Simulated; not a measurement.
## One arrangement of a pair

The pair of C4H4S (SMILES c1ccsc1, atoms 1–9) and C3H6O2 (SMILES COC(C)=O, atoms 10–20), both closed shells, in one local arrangement (a lower one may exist), relaxed at PBE0-D4/def2-TZVP:

```
20
angstrom
C -0.6004 -0.8372 -2.2861
C -0.9561 0.3247 -1.5572
C 0.0215 1.2745 -1.5838
S 1.3696 0.7581 -2.4918
C 0.6375 -0.7403 -2.8500
H -1.2337 -1.7089 -2.3810
H -1.8913 0.4401 -1.0266
H 0.0233 2.2469 -1.1158
H 1.1549 -1.4693 -3.4546
C 1.4707 -1.0565 0.9543
O 0.8782 0.0608 1.6109
C -0.4314 -0.0488 1.8578
C -0.9677 1.2033 2.4815
O -1.0795 -1.0264 1.5955
H 1.3618 -1.9575 1.5597
H 1.0023 -1.2191 -0.0167
H 2.5215 -0.8044 0.8312
H -0.3345 1.5214 3.3105
H -1.9859 1.0339 2.8228
H -0.9607 2.0049 1.7391
```

Computed with an electronic-structure code (basis: def2-TZVPPD, with def2-QZVPPD for the basis limit); correlated methods freeze the cores. B3LYP uses VWN-RPA correlation. Extrapolation: Hartree–Fock as exp(−7.88 √X), correlation as X^−2.97. Interaction energies count from these two fragments, frozen as in the pair, with the counterpoise correction; negative means bound.

What is the interaction energy by CCSD(T) at an estimated basis limit (MP2 extrapolated from triple and quadruple zeta, plus CCSD(T) − MP2 in triple zeta)? (Judge from chemistry; the value comes from the calculation.)

Computed: -3.53 kcal/mol. Hartree–Fock alone gives 1.62 kcal/mol at the basis limit, so without correlation the pair would not bind at this distance. It counts from the two fragments frozen as in the pair.

The same quantity by other methods in triple zeta, and each one's difference from that estimate:
```tsv
method	E_int (kcal/mol)	difference
PBE-D4	-3.60	-0.07
revPBE-D4	-3.54	-0.01
BLYP-D4	-3.57	-0.04
r2SCAN-D4	-3.51	0.02
B97M-V	-3.45	0.08
PBE0-D4	-3.57	-0.04
B3LYP-D4	-3.69	-0.16
HSE06-D4	-3.48	0.05
wB97X-V	-3.61	-0.08
wB97M-V	-3.64	-0.11
B2PLYP	-0.93	2.60
HF	1.63	5.16
MP2	-3.87	-0.34
CCSD	-2.38	1.15
CCSD(T)	-3.19	0.34
```
Differences are method less estimate.

Which atoms make the shortest contact between the fragments?

C1 and H16, 2.80 Å apart.

Basis-set superposition shift (counterpoise-corrected less uncorrected): CCSD(T) 1.56; MP2 1.57; HF 0.16; PBE0-D4 0.17; wB97M-V 0.19 kcal/mol.

No T1 diagnostic of these runs exceeds 0.015. The restricted Hartree–Fock reference is unstable towards an unrestricted one at one or more of these structures.

For scale, one of the runs: CCSD(T)/def2-TZVPPD, 560 basis functions, launched by `dft run in.yaml --threads 11 --pin off --events-out ev --progress --plain --max-ram 166912MiB --backend cuda --devices 0, --max-vram 75GiB`. Hardware: 11 CPU threads of an AMD EPYC 7R13 and one NVIDIA H100, shared host. Wall time 43 s; peak host memory 1.6 GiB.
